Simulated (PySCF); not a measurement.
C₄H₁₀BN, SMILES C1CB(C1)NC. Atoms are numbered in the order given.

```xyz
16

C      0.2978    -2.4893     0.0000
N     -0.6009    -1.3636     0.0000
B     -0.2423    -0.0202     0.0000
C     -1.0686     1.3410     0.0000
C      0.3128     2.0585     0.0000
C      1.1532     0.7482     0.0000
H      0.1654    -3.1277    -0.8907
H      1.3346    -2.1258     0.0000
H      0.1654    -3.1277     0.8907
H     -1.5857    -1.6057     0.0000
H     -1.6911     1.5406     0.8877
H     -1.6911     1.5406    -0.8877
H      0.4818     2.6900    -0.8862
H      0.4818     2.6900     0.8862
H      1.7927     0.6107    -0.8876
H      1.7927     0.6107     0.8876
```
Charge 0, spin multiplicity 1.

Geometry: PBE0-D3(BJ)/def2-SVP. The geometry has at least one imaginary mode, so it is a saddle point at that level. The structure was generated by enumeration, and PubChem lists no compound with its InChIKey, so it may never have been made. One conformer was computed; it need not be the lowest.

The numbers are results of PBE/def2-TZVP (PySCF), not measurements.

Atomic charges (e):

```
atom  meta-Löwdin  Löwdin
----  -----------  ------
C1          -0.24   -0.31
N2          -0.26    0.17
B3           0.14   -0.66
C4          -0.35   -0.19
C5          -0.19   -0.22
C6          -0.35   -0.19
H7           0.11    0.11
H8           0.13    0.13
H9           0.11    0.11
H10          0.23    0.20
H11          0.12    0.15
H12          0.12    0.15
H13          0.10    0.13
H14          0.10    0.13
H15          0.12    0.15
H16          0.12    0.15
```

Computed Mayer and Wiberg (Löwdin basis) orders of the bonds:
```tsv
bond	Mayer	Wiberg
C1–N2	0.94	1.33
N2–B3	1.44	1.75
B3–C4	1.02	1.16
C4–C5	1.03	1.14
B3–C6	1.03	1.16
C5–C6	1.03	1.14
C1–H7	0.96	0.92
C1–H8	0.97	0.90
C1–H9	0.96	0.92
N2–H10	0.91	0.83
C4–H11	0.92	0.83
C4–H12	0.92	0.83
C5–H13	0.95	0.87
C5–H14	0.95	0.87
C6–H15	0.92	0.83
C6–H16	0.92	0.83
```
